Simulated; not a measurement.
Program: an electronic-structure code.

The input (input.yaml):

```yaml
crystal:
  periodic: [false, false, false]
  atoms:
    - { symbol: Si, position_ang: [-0.510108, -1.253208, 1.860125] }
    - { symbol: "N", position_ang: [-0.220461, 0.072018, 0.7573] }
    - { symbol: Si, position_ang: [0.434457, 0.07304, -0.827536] }
    - { symbol: C, position_ang: [0.231253, 1.416959, -2.027845] }
    - { symbol: O, position_ang: [1.534776, 1.238054, -1.264843] }
    - { symbol: H, position_ang: [-0.064741, -2.49208, 1.185942] }
    - { symbol: H, position_ang: [0.242144, -1.071846, 3.125569] }
    - { symbol: H, position_ang: [-1.948966, -1.367612, 2.202364] }
    - { symbol: H, position_ang: [-0.438976, 0.995313, 1.121428] }
    - { symbol: H, position_ang: [0.702128, -1.318357, -1.224907] }
    - { symbol: H, position_ang: [-0.252528, 2.357539, -1.774229] }
    - { symbol: H, position_ang: [-0.360108, -1.153208, 1.860125] }
basis:
  gaussian: { orbitals: def2-mTZVP }
hamiltonian:
  xc: b3lyp
neb:
  order_check: false
  images: 7
  f_tol: 0.05
  max_iterations: 8
  initial_path: idpp
  final_atoms:
    - { symbol: Si, position_ang: [-0.38493296, -0.64188561, 1.83429691] }
    - { symbol: "N", position_ang: [-0.45461668, -1.07022004, 0.13791141] }
    - { symbol: Si, position_ang: [0.15109422, -0.23114452, -1.22891925] }
    - { symbol: C, position_ang: [0.42806452, 1.5573517, -1.32428341] }
    - { symbol: O, position_ang: [1.58742627, 0.5941514, -1.11767485] }
    - { symbol: H, position_ang: [0.71683364, -1.3286223, 2.55151562] }
    - { symbol: H, position_ang: [-0.19008682, 0.8208048, 1.92546656] }
    - { symbol: H, position_ang: [-1.66204131, -1.02841595, 2.48150469] }
    - { symbol: H, position_ang: [-0.8474249, -1.982024, -0.07017902] }
    - { symbol: H, position_ang: [-0.08225114, -1.06140948, -2.42491924] }
    - { symbol: H, position_ang: [0.30047565, 2.21542825, -0.46884879] }
    - { symbol: H, position_ang: [0.51435953, 2.10078673, -2.26186963] }
```

Run as:

```bash
$ dft run input.yaml --threads 2 --pin off --max-ram 3072MiB --backend cpu --events-out ev --progress --plain --runs-dir out
```

Is this a sound run?

The last atom was typed 0.18 Å from the first. The program accepted the input, but its numbers aren't properties of this system. The run was cut off at its time limit.

```
WARN: NEB end point (image 0): max|allowed force component| = 3.694e3 eV/Å (the criterion of neb.relax_end_points is 1.000e-2). That is over neb.f_tol: it is no minimum, so the barrier can be far off. Relax it first
NEB end point (image 8): max|allowed force component| = 9.618e-3 eV/Å (the criterion of neb.relax_end_points is 1.000e-2)
NEB iter   1: max|band force component| = 7.154e1 eV/Å  barrier→ = 0.0000 eV  barrier← = 455.6301 eV  Δτ_max = 0.2000 Å  (380 SCF iters)
NEB iter   2: max|band force component| = 1.567e1 eV/Å  barrier→ = 0.0000 eV  barrier← = 455.6301 eV  Δτ_max = 0.2000 Å  (286 SCF iters)
Error: SIGTERM received: run cancelled behind 296 evaluations of the mean field
```

Cost: the B3LYP/def2-mTZVP path search behind this (12 atoms in its input) was stopped at its time limit after 90 s of wall time on 2 threads of Arm Neoverse V1, with a peak memory of 0.3 GiB. The host was shared, and the program was a development build.
